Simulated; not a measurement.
U6+, configuration [Rn] (the NIST ground configuration).

Calculated with a radial shooting solver on a logarithmic mesh with Libxc functionals: non-relativistic Kohn-Sham, LB94 model potential, spin-polarised, spherical densities, point nucleus; relativity is left out, which matters for an element this heavy.

Energy parts (hartree):
part                   energy
kinetic            25703.9595
electron-nucleus  -60688.3902
Hartree             9756.1242
(The LB94 potential has no energy functional, so no total or exchange-correlation energy is given.)

Orbitals (lengths in bohr, moments of r in powers of bohr):
| orbital | occ. | eigenvalue (hartree) | <r^2> |
|---|---|---|---|
| 1s | 2 | -3703.196 | 0.0003603 |
| 2s | 2 | -645.3415 | 0.005531 |
| 2p | 6 | -624.7385 | 0.004059 |
| 3s | 2 | -165.2535 | 0.03330 |
| 3p | 6 | -155.1021 | 0.03037 |
| 3d | 10 | -136.0647 | 0.02297 |
| 4s | 2 | -44.13134 | 0.1503 |
| 4p | 6 | -39.43398 | 0.1508 |
| 4d | 10 | -30.66575 | 0.1496 |
| 4f | 14 | -18.53688 | 0.1408 |
| 5s | 2 | -12.01700 | 0.6287 |
| 5p | 6 | -10.19309 | 0.6831 |
| 5d | 10 | -6.99300 | 0.8359 |
| 6s | 2 | -3.94860 | 2.668 |
| 6p | 6 | -3.35485 | 3.148 |

The highest occupied level is 6p at -91.290 eV. The density falls to 0.001 e/bohr^3 at r = 3.27 bohr. The electron density at the nucleus is 5.623e+05 e/bohr^3.

Run time: the run behind this took 0.26 s of wall time on one thread (processor not recorded).
